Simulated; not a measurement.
Born–Oppenheimer molecular dynamics of CH$_{6}$NPSi (10 atoms, charge 0, multiplicity 1). It starts from a relaxed structure.

Method: RKS PBE0/STO-3G.

```yaml
ensemble: NVE (velocity Verlet)
time_step: 0.5 fs
steps_asked: 327
starting_velocities_drawn_for: 500 K
masses: H 10 u
seed: 195678
```

Frames 1 fs apart, positions in Å.

Velocities at 105 fs (Å/ps):

```
P -0.14 -1.11 3.31
N -1.91 1.50 1.02
C -0.27 0.76 3.28
Si -0.29 -1.43 -2.11
H 5.35 2.47 -2.52
H -1.27 -1.82 -9.54
H -0.98 -3.39 1.29
H -0.21 2.86 3.26
H -1.67 -0.64 -10.12
H 3.02 4.99 7.95
```

```xyz
10
Properties=species:S:1:pos:R:3 time_fs=105 energy_less_start_eV=0.283 T=227
P 0.285 1.872 -0.576
N -0.256 0.156 -0.700
C -0.647 -0.652 0.578
Si 0.822 -1.224 -0.385
H 0.069 2.151 0.753
H -1.038 2.353 -0.994
H -1.647 -1.112 0.560
H -0.433 -0.152 1.522
H 0.772 -2.478 -1.198
H 2.032 -1.033 0.334
10
Properties=species:S:1:pos:R:3 time_fs=106 energy_less_start_eV=0.303 T=207
P 0.285 1.871 -0.573
N -0.258 0.157 -0.699
C -0.647 -0.651 0.581
Si 0.821 -1.226 -0.387
H 0.074 2.154 0.751
H -1.038 2.351 -1.003
H -1.648 -1.116 0.562
H -0.433 -0.149 1.525
H 0.771 -2.478 -1.208
H 2.035 -1.028 0.342
10
Properties=species:S:1:pos:R:3 time_fs=107 energy_less_start_eV=0.317 T=194
P 0.285 1.870 -0.571
N -0.261 0.158 -0.697
C -0.646 -0.650 0.583
Si 0.820 -1.228 -0.389
H 0.079 2.156 0.750
H -1.038 2.349 -1.012
H -1.649 -1.119 0.563
H -0.433 -0.146 1.529
H 0.769 -2.477 -1.217
H 2.039 -1.023 0.350
10
Properties=species:S:1:pos:R:3 time_fs=108 energy_less_start_eV=0.324 T=187
P 0.284 1.869 -0.570
N -0.263 0.158 -0.695
C -0.645 -0.649 0.584
Si 0.819 -1.230 -0.391
H 0.083 2.159 0.751
H -1.036 2.347 -1.020
H -1.649 -1.122 0.564
H -0.434 -0.143 1.533
H 0.768 -2.474 -1.226
H 2.043 -1.018 0.358
10
Properties=species:S:1:pos:R:3 time_fs=109 energy_less_start_eV=0.324 T=187
P 0.282 1.868 -0.569
N -0.266 0.158 -0.693
C -0.643 -0.648 0.584
Si 0.818 -1.233 -0.393
H 0.086 2.161 0.753
H -1.032 2.345 -1.027
H -1.649 -1.125 0.565
H -0.435 -0.140 1.537
H 0.766 -2.471 -1.234
H 2.047 -1.014 0.365
10
Properties=species:S:1:pos:R:3 time_fs=110 energy_less_start_eV=0.319 T=192
P 0.281 1.867 -0.569
N -0.268 0.158 -0.690
C -0.641 -0.646 0.583
Si 0.816 -1.236 -0.394
H 0.089 2.163 0.757
H -1.028 2.342 -1.033
H -1.648 -1.127 0.565
H -0.436 -0.137 1.542
H 0.765 -2.466 -1.242
H 2.051 -1.009 0.372
10
Properties=species:S:1:pos:R:3 time_fs=111 energy_less_start_eV=0.310 T=200
P 0.279 1.865 -0.570
N -0.271 0.156 -0.687
C -0.639 -0.644 0.582
Si 0.815 -1.238 -0.395
H 0.091 2.165 0.762
H -1.022 2.340 -1.038
H -1.647 -1.129 0.566
H -0.437 -0.134 1.546
H 0.763 -2.460 -1.250
H 2.055 -1.005 0.379
10
Properties=species:S:1:pos:R:3 time_fs=112 energy_less_start_eV=0.301 T=210
P 0.278 1.865 -0.572
N -0.274 0.155 -0.683
C -0.636 -0.643 0.581
Si 0.813 -1.242 -0.396
H 0.092 2.168 0.768
H -1.015 2.338 -1.042
H -1.645 -1.130 0.567
H -0.438 -0.132 1.550
H 0.762 -2.453 -1.256
H 2.058 -1.000 0.385
10
Properties=species:S:1:pos:R:3 time_fs=113 energy_less_start_eV=0.292 T=218
P 0.276 1.863 -0.574
N -0.277 0.153 -0.680
C -0.633 -0.641 0.579
Si 0.812 -1.245 -0.397
H 0.093 2.170 0.774
H -1.007 2.335 -1.046
H -1.642 -1.131 0.567
H -0.439 -0.129 1.553
H 0.761 -2.445 -1.263
H 2.061 -0.997 0.390
10
Properties=species:S:1:pos:R:3 time_fs=114 energy_less_start_eV=0.285 T=225
P 0.274 1.862 -0.577
N -0.280 0.151 -0.676
C -0.631 -0.640 0.578
Si 0.810 -1.248 -0.397
H 0.093 2.171 0.782
H -0.998 2.333 -1.049
H -1.639 -1.131 0.567
H -0.441 -0.128 1.556
H 0.760 -2.436 -1.269
H 2.062 -0.993 0.394
10
Properties=species:S:1:pos:R:3 time_fs=115 energy_less_start_eV=0.282 T=228
P 0.271 1.861 -0.580
N -0.282 0.148 -0.673
C -0.629 -0.638 0.577
Si 0.809 -1.251 -0.397
H 0.093 2.173 0.789
H -0.989 2.331 -1.051
H -1.635 -1.131 0.568
H -0.443 -0.126 1.559
H 0.759 -2.426 -1.274
H 2.063 -0.990 0.397
10
Properties=species:S:1:pos:R:3 time_fs=116 energy_less_start_eV=0.282 T=227
P 0.269 1.860 -0.584
N -0.285 0.145 -0.669
C -0.627 -0.636 0.577
Si 0.808 -1.254 -0.396
H 0.092 2.175 0.797
H -0.980 2.329 -1.053
H -1.630 -1.131 0.568
H -0.445 -0.126 1.561
H 0.758 -2.416 -1.280
H 2.064 -0.988 0.399
```

Of the whole run (164 fs, mean temperature of the second half 231 K): The conserved energy stayed within 0.048 meV per atom of its start (net change 0.02 meV per atom), so the integration is sound. Over the second half the temperature averaged 0.46 of the 500 K drawn at the start: a run that starts near a minimum puts about half its kinetic energy into the potential. A run of 0.16 ps of so small a system gives no equilibrium averages. Limits of this set-up: minimal basis.

Time of the run: 9.1 min on 1 thread of Intel(R) Xeon(R) Platinum 8259CL CPU @ 2.50GHz (Skylake/Cascade Lake) (shared host), peak memory 0.11 GiB.
